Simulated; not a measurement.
Reactions of `FCBCl`.

Gas-phase electronic energies from the program, PBE0-D4/def2-TZVP geometries. CBS: MP2 limit from def2 TZ/QZ plus the TZ coupled-cluster correction, frozen cores. This one scheme is used for every species. For Ge, Se outer-core shells are correlated without core-valence functions, which leaves a few kJ/mol of doubt a bond. Scalar relativity is left out up to krypton. One conformer a species, not always the lowest.

(1) Order these by ΔE at CCSD(T)/CBS, lowest first. (Estimate.)
A. `FCBCl` + `N=C(S)CO` → `OB(Cl)CF` + `CC(=N)S`
B. `FCBCl` + `CC(F)(F)CF` → `FCCC(F)(F)CF` + `BCl`
C. `FCBCl` + `OB(Cl)O[SiH3]` → `FCB(Cl)O[SiH3]` + `OBCl`
D. `FCBCl` + `N[SiH](F)CO` → `OCBCl` + `N[SiH](F)CF`
E. `FCBCl` + `[GeH3][SeH]` → `ClB[SeH]` + `F[CH2][GeH3]`

Largest T1 diagnostic: 0.013, for `N=C(S)CO`.

Results:

(1) A (-51.4 kcal/mol), C (-4.2 kcal/mol), D (-0.5 kcal/mol), E (+1.7 kcal/mol), B (+9.0 kcal/mol).

Wall times of runs on species here: PBE0-D4/def2-TZVP vibrational analysis (14 runs), 3.1 s to 4 min each. They ran on 2 to 4 threads of various AMD EPYC, Arm Neoverse and Intel Xeon processors (where recorded), plus one NVIDIA H100 GPU for one of the runs. Some shared hosts and GPUs; development build.
